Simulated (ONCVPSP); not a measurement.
## Logarithmic derivatives: chlorine, ONCV

```
Element                 : Cl
Generator               : ONCVPSP 4.0.1
Type                    : optimised norm-conserving Vanderbilt (ONCV)
Functional              : revPBE
Relativity              : scalar-relativistic
Frozen core             : [Ne]
Valence charge          : 7
Reference configuration : 3s2 3p5
Partial waves           : 3s: rc 1.15 bohr, ncon 4, nbas 7, qcut 4.8 1/bohr, 2 projectors, debl 1 Ha; 3p: rc 1.10 bohr, ncon 4, nbas 8, qcut 8.6 1/bohr, 2 projectors, debl 1.6 Ha; d scattering state at 0.42 Ha: rc 1.15 bohr, ncon 5, nbas 10, qcut 7.4 1/bohr, 2 projectors, debl 2.2 Ha
Local potential         : polynomial inside 0.80 bohr (lpopt 5, dvloc0 0 Ha)
Core correction         : Teter function fitted to the true core (icmod 2), fcfact 0.5
```

The phase is arctan(r·R′/R) of the radial function R(r), unwrapped; energies in Ha, scanned from -2 to 5 Ha. A pole is an energy at which the radial function vanishes at the test radius. The pseudo phase is shifted by a multiple of π to meet the all-electron one at the reference energy, and phase errors are pseudo minus all-electron; the curves can meet again beyond the range given. Levels narrower than the energy grid can be missing from the lists of poles.

```tsv
channel	radius (bohr)	reference energy (Ha)	poles, all-electron	poles, pseudo	unbroken range about the reference energy with phases within 0.05 rad	phase error 1 Ha above the reference energy (rad)
s	1.17	-0.76	none	3.60	below 3.4	+0.000
p	1.12	-0.31	none	none	the whole range	+0.000
d	1.17	0.42	4.82	4.82	the whole range	+0.000
```

Note: ghosts flagged at negative energy: p at -115.8 eV; GHOST(+) flags only above 600 eV. A true bound ghost makes a file unfit for plane-wave use.

Phases in the d channel:

```json
{"E (Ha)": "-1.98", "all-electron": "0.918", "pseudo": "0.918"}
{"E (Ha)": "-1.80", "all-electron": "0.880", "pseudo": "0.880"}
{"E (Ha)": "-1.62", "all-electron": "0.838", "pseudo": "0.837"}
{"E (Ha)": "-1.44", "all-electron": "0.789", "pseudo": "0.788"}
{"E (Ha)": "-1.26", "all-electron": "0.733", "pseudo": "0.732"}
{"E (Ha)": "-1.08", "all-electron": "0.668", "pseudo": "0.668"}
{"E (Ha)": "-0.90", "all-electron": "0.593", "pseudo": "0.593"}
{"E (Ha)": "-0.72", "all-electron": "0.506", "pseudo": "0.506"}
{"E (Ha)": "-0.54", "all-electron": "0.406", "pseudo": "0.406"}
{"E (Ha)": "-0.36", "all-electron": "0.291", "pseudo": "0.291"}
{"E (Ha)": "-0.18", "all-electron": "0.162", "pseudo": "0.162"}
{"E (Ha)": "0.00", "all-electron": "0.021", "pseudo": "0.021"}
{"E (Ha)": "0.18", "all-electron": "-0.128", "pseudo": "-0.128"}
{"E (Ha)": "0.36", "all-electron": "-0.279", "pseudo": "-0.279"}
{"E (Ha)": "0.54", "all-electron": "-0.425", "pseudo": "-0.425"}
{"E (Ha)": "0.72", "all-electron": "-0.562", "pseudo": "-0.562"}
{"E (Ha)": "0.90", "all-electron": "-0.686", "pseudo": "-0.686"}
{"E (Ha)": "1.08", "all-electron": "-0.796", "pseudo": "-0.796"}
{"E (Ha)": "1.26", "all-electron": "-0.891", "pseudo": "-0.891"}
{"E (Ha)": "1.44", "all-electron": "-0.974", "pseudo": "-0.974"}
{"E (Ha)": "1.62", "all-electron": "-1.046", "pseudo": "-1.046"}
{"E (Ha)": "1.80", "all-electron": "-1.108", "pseudo": "-1.108"}
{"E (Ha)": "1.98", "all-electron": "-1.163", "pseudo": "-1.163"}
{"E (Ha)": "2.16", "all-electron": "-1.210", "pseudo": "-1.210"}
{"E (Ha)": "2.34", "all-electron": "-1.252", "pseudo": "-1.252"}
{"E (Ha)": "2.52", "all-electron": "-1.290", "pseudo": "-1.290"}
{"E (Ha)": "2.70", "all-electron": "-1.323", "pseudo": "-1.323"}
{"E (Ha)": "2.88", "all-electron": "-1.354", "pseudo": "-1.354"}
{"E (Ha)": "3.06", "all-electron": "-1.381", "pseudo": "-1.381"}
{"E (Ha)": "3.24", "all-electron": "-1.407", "pseudo": "-1.407"}
{"E (Ha)": "3.42", "all-electron": "-1.430", "pseudo": "-1.430"}
{"E (Ha)": "3.60", "all-electron": "-1.452", "pseudo": "-1.452"}
{"E (Ha)": "3.78", "all-electron": "-1.472", "pseudo": "-1.472"}
{"E (Ha)": "3.96", "all-electron": "-1.491", "pseudo": "-1.491"}
{"E (Ha)": "4.14", "all-electron": "-1.509", "pseudo": "-1.509"}
{"E (Ha)": "4.32", "all-electron": "-1.526", "pseudo": "-1.526"}
{"E (Ha)": "4.50", "all-electron": "-1.542", "pseudo": "-1.543"}
{"E (Ha)": "4.68", "all-electron": "-1.558", "pseudo": "-1.559"}
{"E (Ha)": "4.86", "all-electron": "-1.574", "pseudo": "-1.574"}
```

Run time: the ONCVPSP run behind this needed 4 s of wall time on one thread (processor not recorded).
